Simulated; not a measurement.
Problem. Charge is removed step by step from the 5p3/2 level of W+, starting from [Kr] 4d10 4f14 5s2 5p(1/2: 2, 3/2: 4) 5d4 6s1. Code: a radial shooting solver on a logarithmic mesh with Libxc functionals. Model: Dirac Kohn-Sham, PBEsol, spin-unpolarised, spherical densities, finite nucleus; open shells fill j = l - 1/2 first; Fermi nuclear charge, rms radius 5.3658 fm. At the starting occupation the eigenvalue is -47.549 eV. Estimate the energy to remove one whole electron from this level, the eigenvalue at the end, and how far E(n) bends from a straight line.

Solution. Delta-SCF 54.030 eV; final eigenvalue -60.787 eV; the deviation from the straight line is -1.657 eV at 0.5 electron removed, the largest on the grid computed. Slater's transition state (half an electron removed) gives 53.961 eV. Integrating minus the eigenvalue over the occupation (Janak's theorem) gives 54.030 eV. The mean slope of the eigenvalue, de/dn, is 13.2 eV per electron.

Run times: 5 timed runs behind this took 0.23 s of wall time each, on one thread (processor not recorded).
